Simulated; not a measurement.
Reaction (formal exchange of groups at a C–N bond): `[SiH3]CN1[SiH2]P1` + `BS` → `[SiH3]CBS` + `N1[SiH2]P1`

Computed with an electronic-structure code on PBE0-D4/def2-TZVP structures; ΔE is electronic, products minus reactants. CCSD(T)/CBS adds triple-zeta CCSD(T) − MP2 to the extrapolated MP2 energy (def2 sets, frozen cores). This one scheme is used for every species. DFT in def2-TZVPP. Each species was taken in one conformer, which may not be the lowest.

`[SiH3]CN1[SiH2]P1`:

Cartesian coordinates in Å:
```
Si -1.608 0.191 -1.175
C -0.773 0.551 0.478
N 0.290 -0.395 0.706
Si 1.790 -0.851 0.034
P 1.289 -0.578 2.152
H -2.607 1.248 -1.490
H -0.571 0.170 -2.244
H -2.280 -1.133 -1.139
H -0.417 1.593 0.493
H -1.522 0.469 1.275
H 2.610 0.183 -0.647
H 1.875 -2.167 -0.637
H 1.923 0.719 2.193
```

`BS`:

```xyz
5

B    -0.503   -0.169   -0.234
S     1.124   -0.439    0.395
H    -1.077   -1.138   -0.622
H    -0.985    0.919   -0.263
H     1.441    0.826    0.723
```

`[SiH3]CBS`:

Cartesian coordinates in Å:
```
Si 1.116 -0.876 0.472
C -0.632 -0.508 -0.138
B -0.623 0.817 -0.935
S -0.916 2.431 -0.240
H 1.527 0.140 1.475
H 1.159 -2.220 1.106
H 2.083 -0.852 -0.657
H -1.271 -0.491 0.751
H -0.917 -1.358 -0.766
H -0.347 0.847 -2.099
H -1.178 2.071 1.030
```

`N1[SiH2]P1`:

Cartesian coordinates in Å:
```
N 0.487 -0.627 -0.719
Si -0.748 0.406 -0.141
P 0.302 -1.171 0.960
H 1.376 -0.475 -1.167
H -0.430 1.824 0.152
H -2.088 0.238 -0.744
H 1.100 -0.195 1.659
```

CCSD(T)/CBS gives -93.1 kJ/mol.

(1) Another level gave -87.9 kJ/mol. Which?
A. BLYP/def2-TZVPP
B. ωB97M-V/def2-TZVPP
C. B97M-V/def2-TZVPP
D. RPA@PBE/def2-TZVPP

Largest T1 diagnostic among the species: 0.015.

## Answers

(1) A. BLYP -87.9, RPA@PBE/def2-TZVPP -83.8, ωB97M-V -94.1, B97M-V -99.9 kJ/mol.

The D4 term adds +5.6 kJ/mol with B3LYP and +3.3 kJ/mol with PBE0; it sums over pairs of atoms, weighted by their polarisabilities, and B3LYP, whose exchange is more repulsive, gets the larger term. From BLYP to BHLYP (50 % exact exchange), in def2-TZVPP and without D4, ΔE moves by −4.0 kJ/mol.

CCSD(T)/CBS has its own doubt, a few kJ/mol and more with outer-core shells, so smaller differences from it don't rank the levels.

B3LYP here is the variant with VWN-RPA as its local correlation; programs differ in this.

Wall times of runs on species here (5 to 13 atoms): PBE0-D4/def2-TZVPP single point (4 runs), 0.55 to 4.9 s each; B97M-V/def2-TZVPP single point (4 runs), 1.9 to 15 s each; wB97M-V/def2-TZVPP single point (4 runs), 2.1 to 19 s each; PBE0-D4/def2-TZVP relaxation (4 runs), 4.1 to 56 s each; CCSD(T)/def2-TZVPP single point (4 runs), 1.5 s to 7.6 min each; PBE0-D4/def2-TZVP vibrational analysis (4 runs), 8 s to 3.5 min each. They ran on 2 to 4 threads of various AMD EPYC, Arm Neoverse and Intel Xeon processors. The hosts were shared, so the times are rough. The program was a development build.
